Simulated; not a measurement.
`FC[S][AlH][F]` + `[CH3][AlH][C](=N)O` → `N=[C](O)[AlH][F]` + `[CH3][AlH][S]CF`  (redistribution)

Gas-phase electronic energies from the program, PBE0-D4/def2-TZVP geometries. CCSD(T)/CBS is the MP2 limit (def2-TZVPP, def2-QZVPP) plus CCSD(T) − MP2 in def2-TZVPP, frozen cores. DFT in def2-TZVPP. B3LYP here is the variant with VWN-RPA as its local correlation; programs differ in this. One conformer a species, not always the lowest. Close contacts that the SMILES don't draw, and that count in the energies: Al···F 1.96 Å in `FC[S][AlH][F]`.

Problem. Is it downhill or uphill in electronic energy at CCSD(T)/CBS, and by how much? (An estimate is asked.)

Solution. Computed: Uphill: ΔE = +0.29 eV.

Problem. What do these levels give: PBE0-D4, B3LYP-D4, ωB97X-V, B2PLYP, r2SCAN, B3LYP, MP2/def2-TZVPP, SCS-MP2/def2-TZVPP, CCSD/def2-TZVPP, SCS-MP2/def2-QZVPP, MP2/CBS(def2), CCSD/CBS(def2)? (An estimate is asked.)

Solution. The program gave: PBE0-D4 0.19, B3LYP-D4 0.19, ωB97X-V 0.27, B2PLYP 0.22, r2SCAN 0.26, B3LYP 0.16, MP2/def2-TZVPP 0.27, SCS-MP2/def2-TZVPP 0.26, CCSD/def2-TZVPP 0.26, SCS-MP2/def2-QZVPP 0.28, MP2/CBS(def2) 0.29, CCSD/CBS(def2) 0.28 eV.

Largest T1 diagnostic among the species: 0.015.

From PBE to PBE0 (25 % exact exchange), in def2-TZVPP and without D4, ΔE moves by +0.04 eV. In def2-TZVPP, CCSD(T) changes the Hartree–Fock value by +0.07 eV (the triples alone add +0.01 eV) and MP2 changes it by +0.07 eV.

Wall times of runs on species here (8 to 11 atoms): PBE0-D4/def2-TZVPP single point (4 runs), 2.6 to 4.7 s each on 2 to 4 threads; PBE0-D4/def2-TZVP vibrational analysis (2 runs), 1.8 to 3 min each on 2 threads. They ran on various AMD EPYC, Arm Neoverse and Intel Xeon processors. The hosts were shared, and the program was a development build.
